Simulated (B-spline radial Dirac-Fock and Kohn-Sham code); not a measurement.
## Compton profile of Ac⁸⁷⁺

System: actinium as Ac⁸⁷⁺, 1s2.

Calculated with a radial finite-basis atomic code, using the impulse approximation on configuration-average Dirac-Fock orbitals. pz is in atomic units of momentum; subshell profiles are per electron, for a selection of subshells; open shells are spread over both j values by their weights.

| pz | J total | J 1s1/2 |
| --- | --- | --- |
| 0 | 0.01554 | 0.00777 |
| 3 | 0.01550 | 0.00775 |
| 4 | 0.01547 | 0.00773 |
| 5 | 0.01543 | 0.00771 |
| 7 | 0.01532 | 0.00766 |
| 10 | 0.01509 | 0.00755 |
| 15 | 0.01456 | 0.00728 |
| 20 | 0.01386 | 0.00693 |
| 30 | 0.01212 | 0.00606 |
| 40 | 0.01017 | 0.00509 |
| 60 | 0.006599 | 0.00330 |
| 100 | 0.002480 | 0.00124 |

J(0) = 0.01554. The 1s1/2 subshell gives the largest part, 100 %.

Mean momentum ⟨p⟩ by subshell (a.u.): 1s1/2 105.
